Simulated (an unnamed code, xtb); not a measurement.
**C3H8Zn: which of two isomers lies lower**

Structure X: `C[CH2][Zn][CH3]`, a singlet. Structure Y: `CC[CH2][ZnH]`, a singlet. Both are isolated molecules in the gas phase, relaxed with PBE0-D3(BJ)/def2-SVP, each in the lowest conformer that the search found.

**Question.** Estimate which is lower in electronic energy at CCSD(T)/def2-SVP + ΔMP2/def2-TZVPP, and by roughly how much.

**Answer.** The CCSD(T)/def2-SVP + ΔMP2/def2-TZVPP calculation puts structure X lower, by 6.0 kcal/mol.

The same difference at several levels:

```
                             level              geometry  E(Y) − E(X) (kcal/mol)  departure from the last row (kcal/mol)  job, with rough time for the two
                          GFN2-xTB              GFN2-xTB                     −20.8                                   −26.8                      optimisation
                         HF/STO-3G              GFN2-xTB                     +12.9                                    +6.9               single point, 1.6 s
                r2SCAN-D4/def2-SVP              GFN2-xTB                      +3.6                                    −2.4               single point, 2.2 s
              PBE0-D3(BJ)/def2-SVP  PBE0-D3(BJ)/def2-SVP                      +5.5                                    −0.5                optimisation, 25 s
                       HF/def2-SVP  PBE0-D3(BJ)/def2-SVP                      +3.8                                    −2.2           part of the CCSD(T) run
                      MP2/def2-SVP  PBE0-D3(BJ)/def2-SVP                      +6.9                                    +0.9           part of the CCSD(T) run
                  CCSD(T)/def2-SVP  PBE0-D3(BJ)/def2-SVP                      +5.6                                    −0.4                      single point
CCSD(T)/def2-SVP + ΔMP2/def2-TZVPP  PBE0-D3(BJ)/def2-SVP                      +6.0                                                        single point, 27 s
```

As drawn, Y has 1 C–C, 1 Zn–H in place of 1 C–Zn, 1 C–H.

GFN2-xTB puts the two in the other order. The largest departure from CCSD(T)/def2-SVP + ΔMP2/def2-TZVPP is that of GFN2-xTB, 26.8 kcal/mol. A small imaginary or near-zero mode remains, so no thermal terms are given. The last row adds to CCSD(T) the change of the MP2 difference between the two basis sets, here +0.4 kcal/mol.

The correlated steps freeze 8 core orbitals; the last core shell of Zn is correlated, in a basis made for valence electrons. Codes used: unnamed code, xtb 6.7.1; the last row on 2 threads of Intel(R) Xeon(R) 6975P-C (Granite Rapids) on a shared host.
